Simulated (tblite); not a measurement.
Run record: tight-binding relaxation, `C([Si@H](S[SiH2])C#C)#CC` [radical].

Computed with GFN2-xTB geometry optimisation, gas phase (tblite 0.8.0). Start geometry: from a force field or distance geometry. A driver script takes a list of jobs; this job's settings line and coordinates (Å) are shown.

Command:
```bash
OMP_NUM_THREADS=1 python probes_run.py task.json out
```

Input:
```
{"job": {"kind": "relax", "xc": "GFN2-xTB", "basis": "xTB"}, "charge": 0, "multiplicity": 2}
C      0.725200     3.593800     1.407400
C      0.724200     2.598600     0.736900
Si     0.765100     1.023400    -0.276500
C     -0.713500    -0.072400     0.083700
C     -1.650300    -0.794800     0.341900
C     -2.796100    -1.656800     0.637600
S      2.547400    -0.036900     0.211300
Si     2.320500    -1.504500    -1.315500
H      0.716200     4.480300     2.000900
H      0.778800     1.371200    -1.718500
H     -3.109600    -1.531300     1.678600
H     -2.537800    -2.711900     0.490500
H     -3.647300    -1.416500     0.005400
H      3.407500    -2.506300    -1.178700
H      2.465200    -0.827900    -2.630700
```

Output:
```
step      E/eV     max force
  0    -566.61734    1.375
  1    -566.65124    1.965
  2    -566.68337    0.652
  3    -566.69164    0.273
  4    -566.69641    0.301
  5    -566.70024    0.609
  6    -566.70572    0.259
  7    -566.70833    0.196
  8    -566.71048    0.146
  9    -566.71158    0.120
... (38 lines left out)
 48    -566.73013    0.022
 49    -566.73021    0.022
 50    -566.73027    0.018
 51    -566.73032    0.019
 52    -566.73036    0.019
 53    -566.73041    0.019
 54    -566.73046    0.023
 55    -566.73050    0.020
 56    -566.73052    0.011
 57    -566.73053    0.008
```

«max force» is the largest atomic force in eV/Å.

From which step on does the largest force stay under 0.1 eV/Å, and how much energy is left to gain from there?

From step 19 (0.094 eV/Å), 9.6 meV above the end.

Main results: energy lowered by 2.6 kcal/mol over 57 steps; largest atomic force 0.008 eV/Å at the end.

Where do the atoms end?

0.139 Å rms from the input after alignment:
```
atom  x, y, z in Å
C1     0.7450    3.5232    1.4767
C2     0.6798    2.5717    0.7455
Si3    0.6387    1.0970   -0.3621
C4    -0.7909    0.0041    0.0277
C5    -1.6892   -0.7481    0.3124
C6    -2.7770   -1.6366    0.6467
S7     2.4797    0.0181    0.0825
Si8    2.4164   -1.5851   -1.3301
H9     0.7979    4.3582    2.1146
H10    0.6579    1.4775   -1.7745
H11   -3.0585   -1.4997    1.6907
H12   -2.4716   -2.6719    0.4947
H13   -3.6408   -1.4244    0.0166
H14    3.5435   -2.4306   -0.9833
H15    2.4649   -1.0455   -2.6836
```

Time: 0.46 s. Hardware: an Arm Neoverse V2 with one thread, shared host with 96 logical CPUs at a one-minute load of 54.
Labels such as C1 count atoms from 1, the log's own numbers from 0.
